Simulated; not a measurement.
Input:

Input:
```yaml
crystal:
  periodic: [false, false, false]
  atoms:
    - {symbol: Ga, position_ang: [0.77479442, 0.10042149, 0.00521556]}
    - {symbol: F, position_ang: [-0.54986344, 1.18983948, -1.07741820]}
    - {symbol: F, position_ang: [-0.18445059, -1.32742207, 1.08003862]}
basis:
  gaussian:
    orbitals: def2-TZVP
hamiltonian:
  xc: b3lyp
  dispersion: d3bj
total_charge: -1
relax: {f_tol: 0.002, max_steps: 150}
```

What final total energy does it print?

-2124.83383 Eh (B3LYP-D3(BJ)/def2-TZVP). The basis has 110 functions.
